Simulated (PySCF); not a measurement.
Level of theory: PBE-D3(BJ)/def2-TZVP // PBE0-D3(BJ)/def2-TZVP (PySCF 2.14.0). All species are isolated molecules in the gas phase. 

Reference species (SMILES): `[SiH3][C][SiH3]` (neutral, multiplicity 3).

| Property | Result |
|---|---|
| highest occupied spin orbital | -5.90 eV |
| dipole moment | 0.00 D |

Changed species: `C=C[C][SiH3]` (X = vinyl, multiplicity 3; the reference has X = silyl, multiplicity 3).

### Question
What does the change do to the highest occupied spin orbital and dipole moment?

### Answer
the highest occupied spin orbital goes up by 0.85 eV, to -5.05 eV; the dipole moment rises by 0.83 D, to 0.83 D.
